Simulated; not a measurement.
Pulling on the N5–H6 bond in BH6N (SMILES B.N) (multiplicity 1 held, fragments rigid). Energies count from the point at 1.016 Å.
Geometry at that point (charge 0, multiplicity 1):
```xyz
8

B      0.241     0.716     0.541
H      1.061     0.267     1.307
H      0.690     1.543    -0.217
H     -0.785     1.060     1.079
N     -0.189    -0.561    -0.424
H     -0.582    -1.318     0.128
H      0.617    -0.925    -0.925
H     -0.883    -0.280    -1.110
```

Signs of static correlation in cc-pVDZ, with CASSCF(2,2), from runs.

| R (Å) | T1 of restricted CCSD | ⟨S²⟩ of UHF | largest double amplitude of restricted CCSD | weight of the CASSCF reference in MRCISD | CASSCF natural occupations |
|---|---|---|---|---|---|
| 0.813 | 0.007 | 0.000 | 0.035 | 0.909 | 1.99 0.01 |
| 0.914 | 0.007 | 0.000 | 0.035 | 0.908 | 1.99 0.01 |
| 1.016 | 0.007 | 0.000 | 0.035 | 0.907 | 1.98 0.02 |
| 1.118 | 0.008 | 0.000 | 0.035 | 0.907 | 1.97 0.03 |
| 1.219 | 0.008 | 0.000 | 0.035 | 0.907 | 1.96 0.04 |
| 1.372 | 0.009 | 0.000 | 0.067 | 0.906 | 1.94 0.06 |
| 1.524 | 0.010 | 0.097 | 0.095 | 0.906 | 1.90 0.10 |
| 1.778 | 0.013 | 0.629 | 0.103 | 0.905 | 1.81 0.19 |
| 2.032 | 0.017 | 0.846 | [?] | 0.904 | 1.67 0.33 |
| 2.337 | 0.022 | 0.950 | 0.314 | 0.904 | 1.48 0.52 |
| 2.743 | 0.028 | 0.995 | [?] | 0.903 | 1.27 0.73 |
| 3.251 | 0.035 | 1.009 | 0.688 | 0.903 | 1.12 0.88 |

Fill in the missing entries.


- 2.032, largest double amplitude of restricted CCSD: 0.153
- 2.743, largest double amplitude of restricted CCSD: 0.521

Doubts at one or more of the structures used: a restricted determinant that unrestricted orbitals would lower (R-CCSD(T)/cc-pVDZ); other coupled-cluster roots lie near (R-CCSD(T)/cc-pVDZ); a spin-contaminated determinant (U-CCSD(T)/cc-pVDZ); T1 above 0.05 (U-CCSD(T)/cc-pVDZ).
